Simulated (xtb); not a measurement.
C₂H₃S (SMILES [CH]1CS1), doublet, at a GFN2-xTB geometry; GFN2-xTB with ALPB(methanol) (xtb).

xtb was given this input:
```
$ xtb mol.xyz --gfn 2 --uhf 1 --alpb methanol --json

# file mol.xyz
6

C      0.05294100    -0.72357840    -0.77568242
S     -0.04899591    -0.07457410     0.80861060
C     -0.03531601     0.72953333    -0.83481913
H      0.83595114    -1.37166937    -1.11628781
H      0.82720979     1.35163118    -1.06004096
H     -0.98497645     1.17749431    -1.09843144
```

It wrote (shortened):

```
   ID    Z sym.   atoms
    1    6 C      1, 3
    2   16 S      2
    3    1 H      4-6

           -------------------------------------------------
          |                Calculation Setup                |
           -------------------------------------------------

           -------------------------------------------------
          |                 G F N 2 - x T B                 |
           -------------------------------------------------

      * Solvation model:               ALPB
        Solvent                        methanol
        Parameter file                 internal GFN2-xTB/ALPB
        Dielectric constant                3.2700E+01
        Reference state                gsolv [1 M gas/solution]
        Free energy shift                  3.9449E-03 Eh       2.4755E+00 kcal/mol
        Temperature                        2.9815E+02 K
        Density                            7.9200E-01 kg/L
        Solvent mass                       3.2040E+01 g/mol
        Interaction kernel             P16
        Born radius scaling (c1)           1.6600E+00
        Born radii integrator          GBOBC
        Born offset                        0.0000E+00 a0       0.0000E+00 AA
        H-bond correction              true
        Ion screening                  false
        Surface tension                    1.0000E-05 Eh       1.5569E+01 dyn/cm
        Grid points                               230 per atom

          ...................................................
          :                      SETUP                      :
          :.................................................:
          :  # basis functions                  21          :
          :  # atomic orbitals                  20          :
          :  # shells                           10          :
          :  # electrons                        17          :
          :  max. iterations                   250          :
          :  Hamiltonian                  GFN2-xTB          :
          :  restarted?                      false          :
          :  GBSA solvation                   true          :
          :  PC potential                    false          :
          :  electronic temp.          300.0000000     K    :
          :  accuracy                    1.0000000          :
          :  -> integral cutoff          0.2500000E+02      :
          :  -> integral neglect         0.1000000E-07      :
          :  -> SCF convergence          0.1000000E-05 Eh   :
          :  -> wf. convergence          0.1000000E-03 e    :
          :  Broyden damping             0.4000000          :
          :  net charge                          0          :
          :  unpaired electrons                  1          :
          ...................................................

 iter      E             dE          RMSdq      gap      omega  full diag
   1     -9.0359589 -0.903596E+01  0.514E+00    3.01       0.0  T
   2     -9.0470108 -0.110519E-01  0.226E+00    2.93       1.0  T
   3     -9.0473802 -0.369359E-03  0.137E+00    2.83       1.0  T
   4     -9.0488838 -0.150359E-02  0.456E-01    2.90       1.0  T
   5     -9.0488973 -0.135505E-04  0.266E-01    2.84       1.0  T
   6     -9.0490205 -0.123165E-03  0.518E-02    2.87       1.0  T
   7     -9.0490208 -0.316228E-06  0.163E-02    2.88       2.5  T
   8     -9.0490213 -0.511475E-06  0.431E-03    2.87       9.5  T
   9     -9.0490213 -0.159409E-07  0.183E-03    2.87      22.3  T
  10     -9.0490213 -0.576114E-08  0.368E-04    2.87     111.1  T
  11     -9.0490213 -0.200712E-09  0.156E-04    2.87     261.0  T

   *** convergence criteria satisfied after 11 iterations ***

         :::::::::::::::::::::::::::::::::::::::::::::::::::::
         ::                     SUMMARY                     ::
         :::::::::::::::::::::::::::::::::::::::::::::::::::::
         :: total energy              -8.951613296718 Eh    ::
         :: total w/o Gsasa/hb        -8.947318877654 Eh    ::
[...]

    * Orbital Energies and Occupations

         #    Occupation            Energy/Eh            Energy/eV
      -------------------------------------------------------------
         1        2.0000           -0.7288428             -19.8328
         2        2.0000           -0.6239245             -16.9778
         3        2.0000           -0.5736458             -15.6097
         4        2.0000           -0.5275600             -14.3556
         5        2.0000           -0.5079659             -13.8225
         6        2.0000           -0.4600114             -12.5175
         7        2.0000           -0.4470376             -12.1645
         8        2.0000           -0.4040057             -10.9936
         9        1.0000           -0.3299701              -8.9789 (HOMO)
        10                         -0.2243362              -6.1045 (LUMO)
        11                         -0.1463266              -3.9817
        12                         -0.0097637              -0.2657
        13                         -0.0092998              -0.2531
        14                          0.0094641               0.2575
        15                          0.0529954               1.4421
        16                          0.1784864               4.8569
        17                          0.2165262               5.8920
        18                          0.2654767               7.2240
        19                          0.3195462               8.6953
        20                          0.5031394              13.6911
      -------------------------------------------------------------
                  HL-Gap            0.1056339 Eh            2.8744 eV
             Fermi-level           -0.3220705 Eh           -8.7640 eV

     #   Z          covCN         q      C6AA      α(0)
     1   6 C        2.880    -0.062    29.549     8.911
     2  16 S        1.943    -0.117   145.968    20.335
     3   6 C        3.797    -0.006    20.691     6.477
     4   1 H        0.926     0.059     2.205     2.322
     5   1 H        0.925     0.054     2.269     2.356
     6   1 H        0.925     0.072     2.061     2.245

 Mol. C6AA /au·bohr⁶  :        699.407774
 Mol. C8AA /au·bohr⁸  :      23526.267671
 Mol. α(0) /au        :         42.645619

Wiberg/Mayer (AO) data.
largest (>0.10) Wiberg bond orders for each atom

 ---------------------------------------------------------------------------
     #   Z sym  total        # sym  WBO       # sym  WBO       # sym  WBO
 ---------------------------------------------------------------------------
     1   6 C    3.419 --     2 S    1.371     3 C    1.066     4 H    0.968
     2  16 S    2.347 --     1 C    1.371     3 C    0.923
     3   6 C    3.927 --     1 C    1.066     6 H    0.969     5 H    0.965
                             2 S    0.923
     4   1 H    0.996 --     1 C    0.968
     5   1 H    0.997 --     3 C    0.965
     6   1 H    0.995 --     3 C    0.969
 ---------------------------------------------------------------------------

Topologies differ in total number of bonds
Writing topology from bond orders to xtbtopo.mol

molecular dipole:
                 x           y           z       tot (Debye)
 q only:        0.049       0.238      -0.462
   full:        0.228       0.366      -0.641       1.963
molecular quadrupole (traceless):
                xx          xy          yy          xz          yz          zz
 q only:       -0.146      -0.479       0.530      -0.095      -0.558      -0.385
  q+dip:        1.443      -1.212       1.136      -0.639      -0.516      -2.579
   full:        0.758      -1.007       0.935      -0.586      -0.802      -1.693

           -------------------------------------------------
          | TOTAL ENERGY               -8.951613296718 Eh   |
          | GRADIENT NORM               0.003748700984 Eh/α |
          | HOMO-LUMO GAP               2.874444748093 eV   |
           -------------------------------------------------

normal termination of xtb
```
